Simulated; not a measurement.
Species: Rg I. Configuration: [Rn] 5f14 6d10 7s1 (a chosen configuration; the ground configuration is not known). Method: scalar-relativistic Kohn-Sham, PBE, spin-polarised, spherical densities, point nucleus; open shells are filled with parallel spins first (spin-orbit coupling, left out, can overturn this in heavy ions); computed with a radial shooting solver on a logarithmic mesh with Libxc functionals.

Local quantities along the radius. ELF = 1/(1 + alpha^2) is the electron localisation function; alpha = (tau - tau_W)/tau_unif compares the Pauli kinetic energy density with that of the uniform gas (summed over spins); -r V(r) is the screened charge that the Kohn-Sham potential of spin up presents (atomic units); 4 pi r^2 rho is in e/bohr. tau is taken from the large components.

r (bohr),ELF,alpha,-r V(r),4 pi r^2 rho
0.0005292,1.000,0.01047,110.6,35.80
0.0007229,1.000,0.01315,110.4,49.28
0.0009876,1.000,0.01702,110.2,66.69
0.001349,0.999,0.02294,109.8,88.22
0.001843,0.999,0.03261,109.3,113.1
0.002518,0.998,0.04977,108.7,139.0
0.00344,0.993,0.08318,107.9,161.4
0.0047,0.976,0.1555,106.9,174.2
0.006421,0.903,0.3269,105.5,172.3
0.008772,0.655,0.7256,103.7,157.7
0.01198,0.367,1.312,101.4,145.6
0.01637,0.380,1.278,98.54,159.0
0.02237,0.635,0.7575,94.96,201.4
0.03056,0.756,0.5679,90.50,232.1
0.04174,0.579,0.8527,85.07,209.5
0.05703,0.347,1.371,78.61,183.3
0.07791,0.590,0.8344,71.22,218.1
0.1064,0.662,0.7138,62.86,218.1
0.1454,0.345,1.378,53.76,159.5
0.1986,0.596,0.8238,44.47,175.7
0.2714,0.649,0.7350,35.36,145.1
0.3708,0.291,1.562,26.90,75.61
0.5065,0.624,0.7767,19.41,74.20
0.692,0.546,0.9116,12.94,52.72
0.9453,0.445,1.117,8.098,28.54
1.291,0.552,0.9013,4.776,16.67
1.764,0.497,1.007,2.670,8.420
2.41,0.385,1.264,1.512,3.480
3.293,0.214,1.917,0.8752,1.046
4.499,0.049,4.384,0.5472,0.1921
6.146,0.003,17.16,0.3617,0.01810
8.396,0.000,136.0,0.1434,0.0006729

On this mesh the ELF has minima near r = 0.014, 0.057, 0.15, 0.37, 0.95 bohr, which separate the shells, and maxima near 0.031 (0.76), 0.091 (0.69), 0.23 (0.70), 0.59 (0.64), 1.3 (0.55).

Self-consistent cycle (total energy in hartree, residual of the potential): 1: -45923.03097, 2e+01; 2: -45927.87811, 1e+01; 3: -45925.16308, 2e+00; 4: -45924.02496, 2e-01; 5: -45924.04498, 1e-02; 6: -45924.04687, 4e-03; 7: -45924.04855, 2e-03; 8: -45924.04868, 9e-04; 9: -45924.04868, 3e-04; 10: -45924.04868, 2e-05; 11: -45924.04868, 8e-06; 12: -45924.04868, 2e-07; 13: -45924.04868, 6e-08; 14: -45924.04868, 6e-09.

Time and hardware: the run behind this took 0.42 s of wall time on one thread (processor not recorded).
